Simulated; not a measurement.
The cluster B7C2⁻. Total charge -1; singlet. Geometry B3LYP-D4/def2-SVPD; atoms count from 1.

Cartesian coordinates in Å:
```
B 1.279 -0.226 -0.679
B -0.558 0.579 1.808
B 1.951 0.192 0.653
B 0.058 -0.538 -1.690
B -1.400 -0.695 -2.224
B -1.234 0.161 0.476
B 1.044 0.608 1.940
C -1.538 -0.276 -0.908
C 0.398 0.195 0.624
```

The restricted singlet is unstable towards broken spin symmetry in Hartree–Fock (as tested in another run); at PBE0-D4/def2-TZVPD this wasn't settled. Another isomer (singlet) lies 1.90 eV lower at PBE0-D4/def2-TZVPD; other spin states weren't run for this one.

Question: Estimate the Mulliken populations from the PBE0/def2-TZVPD orbitals of the program.

Answer: 
```json
{"atom": "B1", "charge (e)": "-0.14"}
{"atom": "B2", "charge (e)": "-0.18"}
{"atom": "B3", "charge (e)": "-0.25"}
{"atom": "B4", "charge (e)": "0.02"}
{"atom": "B5", "charge (e)": "-0.30"}
{"atom": "B6", "charge (e)": "-0.16"}
{"atom": "B7", "charge (e)": "-0.47"}
{"atom": "C8", "charge (e)": "0.41"}
{"atom": "C9", "charge (e)": "0.06"}
```
Mulliken values and Mayer orders depend strongly on the basis. With diffuse functions, as here, like atoms can get unlike values, and bond orders can come out too low or too high.

Question: And the Mayer bond orders between bonded heavy atoms (over 0.3)?

Answer: B1–B3 1.10 (1.55 Å); B1–B4 1.27 (1.62 Å); B1–C9 0.74 (1.63 Å); B2–B6 0.97 (1.55 Å); B2–B7 1.52 (1.61 Å); B2–C9 0.62 (1.57 Å); B3–B7 1.63 (1.63 Å); B3–C9 0.62 (1.55 Å); B4–B5 1.14 (1.56 Å); B4–C8 0.71 (1.80 Å); B5–C8 1.76 (1.39 Å); B6–C8 1.34 (1.48 Å); B6–C9 0.80 (1.64 Å); B7–C9 0.94 (1.52 Å).
